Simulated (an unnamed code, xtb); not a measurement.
# C5H3FO: 11 structures ranked

11 gas-phase structures of C5H3FO, from a drawn sample of its isomers (lower ones may exist). Each was relaxed with GFN2-xTB; where two conformers were screened, the lower at r2SCAN-D4/def2-SVP is listed:

A. `O=C=CC#CCF`, a singlet
B. `C#CC(=O)/C=C\F`, a singlet
C. `C#C[C@H](F)C=C=O`, a singlet
D. `O=CC#C/C=C\F`, a singlet
E. `C#CC(=O)/C=C/F`, a singlet
F. `C#C/C(C=O)=C/F`, a singlet
G. `C#C/C(F)=C\C=O`, a singlet
H. `O=CC#C/C=C/F`, a singlet
I. `C=C(F)C#CC=O`, a singlet
J. `C#CCC(F)=C=O`, a singlet
K. `C#CC(=O)C(=C)F`, a singlet

Q: Make a reasoned guess at their ranking by r2SCAN-D4/def2-SVP single-point energy.

A: Calculated order at r2SCAN-D4/def2-SVP: H (0.0), D (0.2), G (0.5), E (1.2), F (1.9), A (1.9), K (2.2), I (2.7), B (3.3), C (7.2), J (20.6) kcal/mol. Less than 1 kcal/mol parts H and D; D and G; G and E; E and F; F and A; A and K; K and I; I and B, so the order within those pairs means little. CCSD(T)/def2-SVP + ΔMP2/def2-TZVPP after further relaxation puts G lowest instead.

Energies above the lowest of each column, in kcal/mol; the last columns are at B3LYP/def2-SVP geometries and were run for some of them only (a dash: not run or not comparable):

| structure | GFN2-xTB | HF/STO-3G | r2SCAN-D4/def2-SVP | B3LYP/def2-SVP | CCSD(T)/def2-SVP + ΔMP2/def2-TZVPP |
| --- | --- | --- | --- | --- | --- |
| H | 8.7 | 0.0 | 0.0 | 0.0 | 1.2 |
| D | 9.9 | 0.0 | 0.2 | 0.2 | 1.3 |
| G | 10.9 | 1.9 | 0.5 | 1.3 | 0.0 |
| E | 9.8 | 1.7 | 1.2 | 1.6 | 0.6 |
| F | 12.5 | 1.2 | 1.9 | 2.5 | – |
| A | 0.0 | 1.2 | 1.9 | – | – |
| K | 12.2 | 2.4 | 2.2 | – | – |
| I | 11.3 | 1.9 | 2.7 | – | – |
| B | 12.1 | 3.3 | 3.3 | – | – |
| C | 8.2 | 9.9 | 7.2 | – | – |
| J | 14.8 | 12.8 | 20.6 | – | – |

CCSD(T)/def2-SVP + ΔMP2/def2-TZVPP puts G lowest of those it was run on, with E within 1 kcal/mol; GFN2-xTB picks A, HF/STO-3G picks H, r2SCAN-D4/def2-SVP picks H, B3LYP/def2-SVP picks H. CCSD(T)/def2-SVP + ΔMP2/def2-TZVPP orders those it was run on as G (0.0), E (0.6), H (1.2), D (1.3) kcal/mol. Less than 1 kcal/mol parts G and E; E and H; H and D, so the order within those pairs means little. Some further structures that were screened fall inside this span and aren't listed. Flexible structures stand in one conformer each, not always the lowest. Frequencies (GFN2-xTB) were run for D, E, G, H alone. ΔMP2 is the change of the MP2 energy from the smaller to the larger basis.

Over these structures GFN2-xTB departs from r2SCAN-D4/def2-SVP by 4.6 kcal/mol on average once a common shift is removed. The r2SCAN-D4/def2-SVP energy: about 1.6 s on a shared host (unnamed code).

Hardware for the timed runs behind this: 2 threads of Intel Xeon at 2.7 GHz. The machines were shared with other jobs. The unnamed code was a development build.
